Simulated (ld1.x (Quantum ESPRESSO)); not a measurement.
An odd input for ld1.x (Quantum ESPRESSO) 7.5 (berkelium)

Command:

```bash
ld1.x < Bk.in > Bk.out
```

Input:

```
&input
   title='Bk', zed=97., rel=1, dft='sla', iswitch=3,
   config='[Rn] 5f8 6d1 7s2 7p0',
   nld=4, rlderiv=4.55, eminld=-3.0, emaxld=5.0, deld=0.02
 /
 &inputp
   pseudotype=2, tm=.false., rho0=0.02, lloc=1,
   nlcc=.false.,
   file_pseudopw='Bk.UPF', file_wfcaegen='ae.wfc', file_wfcncgen='nc.wfc', file_beta='beta', file_chi='chi'
 /
4
7S  1  0   2.00   0.00  3.45  3.45  0.0
6D  3  2   1.00   0.00  3.70  3.70  0.0
5F  4  3   8.00   0.00  1.05  1.05  0.0
7P  2  1   0.00   0.00  4.20  4.20  0.0
 &test
   configts(1)='5f8 6d1 7s2 7p0'
 /
```

This is an input that runs to its end, with one change: functional typed as sla.

How does the run end?

The program runs through. The occupied levels of the test differ from the all-electron ones by at most 0.00000 Ry (unchanged input: 0.00000 Ry). All-electron levels move: 5f -0.475 Ry (was -0.565), 6d -0.086 Ry (was -0.153), 7s -0.290 Ry (was -0.352).

```
      Wfc   5F  rcut= 1.052  Estimated cut-off energy=      265.26 Ry
      This function has    0 nodes for 0 < r <    1.052

     ------------------- End of pseudopotential generation -------------------

     Computing logarithmic derivative in   4.56792
     Computing logarithmic derivative in   4.56792
     Computing the partial wave expansion
     R is outside the sphere for l=    0 j= 0.00
       no projector for channel:   1
     R is outside the sphere for l=    2 j= 0.00
     R is outside the sphere for l=    3 j= 0.00

     ---------------------- Testing the pseudopotential ----------------------

     Bk
     scalar relativistic calculation

     atomic number is 97.00   valence charge is 11.00
     dft =SLA   lsd =0 sic =0 latt =0  beta=0.20 tr2=1.0E-14
     mesh =1295 r(mesh) =  99.51307 xmin = -7.00 dx = 0.01250

     n l     nl             e AE (Ry)        e PS (Ry)    De AE-PS (Ry)
     4 3     5F   1( 8.00)       -0.47474       -0.47474       -0.00000
     3 2     6D   1( 1.00)       -0.08596       -0.08597        0.00000
     1 0     7S   1( 2.00)       -0.28977       -0.28977        0.00000
     2 1     7P   1( 0.00)       -0.04445       -0.04450        0.00005

     eps = 9.7E-17  iter =  3

     Etot =  -64102.486134 Ry,  -32051.243067 Ha, -872158.754760 eV
     Etotps =   -67.770994 Ry,     -33.885497 Ha,    -922.071348 eV

     Ekin =     130.321152 Ry,      65.160576 Ha,    1773.109596 eV
     Encl =    -118.507373 Ry,     -59.253686 Ha,   -1612.374948 eV
     Ehrt =      66.498340 Ry,      33.249170 Ha,     904.756005 eV
     Ecxc =      -9.572171 Ry,      -4.786086 Ha,    -130.236024 eV
     Epseu=    -136.510941 Ry,     -68.255471 Ha,   -1857.325977 eV

     ---------------------- End of pseudopotential test ----------------------
```

Time and hardware: of two timed runs behind this, the shorter needed 1.2 s of wall time and the longer 4.1 s, on one thread (processor not recorded).
